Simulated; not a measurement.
Reactions of CH₄NPSi (`N#C[SiH2]P`).

Calculated with an electronic-structure code (gas phase, PBE0-D4/def2-TZVP geometries, no zero-point term in ΔE). CCSD(T)/CBS adds triple-zeta CCSD(T) − MP2 to the extrapolated MP2 energy (def2 sets, frozen cores). This one scheme is used for every species, atoms too. Functionals use def2-TZVPP. Open shells (•) are unrestricted, without spin–orbit coupling. Spin–orbit coupling would lower the free atoms: a little for C, Si. def2 core potentials past Kr. Bonds to Te are less sure, by a few kJ/mol each and by 10 to 20 or more in all where they break to atoms, as the def2 sets lack core-valence functions. One conformer a species, not always the lowest.

| reaction | PBE0-D4 (kJ/mol) | r2SCAN-D4 (kJ/mol) | ωB97M-V (kJ/mol) | CCSD(T)/CBS(def2) (kJ/mol) |
| --- | --- | --- | --- | --- |
| `N#C[SiH2]P` + `N[SiH3]` → `[SiH3]NP` + `N#C[SiH3]` | 44 | 44 | 33 | 37 |
| `N#C[SiH2]P` + CH₃OH → `CO[SiH2]P` + `C#N` | -44 | -49 | -51 | -51 |
| `N#C[SiH2]P` → C• + 4 H• + N• + P• + Si• | 2771 | 2770 | 2805 | 2778 |
| `N#C[SiH2]P` + `O[SiH3]` → `O[SiH2][SiH2]P` + `C#N` | 29 | 36 | 43 | 39 |
| `N#C[SiH2]P` + HCl → `P[SiH2]Cl` + `C#N` | -54 | -55 | -56 | -55 |
| `N#C[SiH2]P` + CH₃OH → `CO[SiH2]C#N` + PH₃ | -62 | -73 | -79 | -76 |
| `N#C[SiH2]P` + `N[SiH3]` → `N#C[SiH2]N[SiH3]` + PH₃ | -35 | -39 | -47 | -46 |
| `N#C[SiH2]P` + `CCO` → `CCO[SiH2]P` + `C#N` | -44 | -50 | -51 | -52 |
| `N#C[SiH2]P` + H₂Te → `P[TeH]` + `N#C[SiH3]` | -8 | -8 | -9 | -13 |

Largest T1 diagnostic: 0.014, for `N#C[SiH2]P`.

Wall-clock times of runs on species here (2 to 14 atoms): PBE0-D4/def2-TZVPP single point (18 runs), 0.2 to 3.9 s each; B97M-V/def2-TZVPP single point (15 runs), 0.7 to 12 s each; PBE0-D4/def2-TZVP relaxation (18 runs), 0.65 to 39 s each; PBE0-D4/def2-TZVP vibrational analysis (15 runs), 1.5 s to 3.2 min each. They ran on 2 to 4 threads of various AMD EPYC, Arm Neoverse and Intel Xeon processors (where recorded). Some hosts were shared with other jobs. The program was a development build.
